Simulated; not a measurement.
trans-V(H2O)2(ox)2 (C₄H₄O₁₀V). Total charge 0; doublet. Geometry PBE-D4/def2-SVP, basis def2-TZVP.

```
run  HOMO (eV)  LUMO (eV)
  A     -10.43      -2.79
  B      -8.02      -4.80
  C      -6.52      -5.46
  D      -5.81      -5.24
```

Single mean-field runs in def2-TZVP are fitted with def2-universal-jkfit. Another isomer (doublet) lies 0.25 eV lower at PBE0-D4/def2-TZVP; other spin states weren't run for this one.

HOMO and LUMO are taken over both spins.

Problem. The runs used PBE, PBE0, r2SCAN, ωB97X-V. Estimate which is which.

Solution. A ωB97X-V (range-separated); B PBE0 (25 % exact exchange); C r2SCAN (0 % exact exchange); D PBE (0 % exact exchange). Exact exchange lowers occupied and raises empty levels; among semilocal functionals meta-GGAs tend to open the gap a little, and such runs are hard to tell apart. The gap grows from 0.57 eV (PBE) to 7.64 eV (ωB97X-V).

Cost: 4 timed runs behind this (inputs of 19 atoms) took 3.5 to 9 s of wall time each, on one NVIDIA H100 GPU, with 2 threads of AMD EPYC 7R13. The hosts and some GPUs were shared, so the times are rough. The program was a development build.
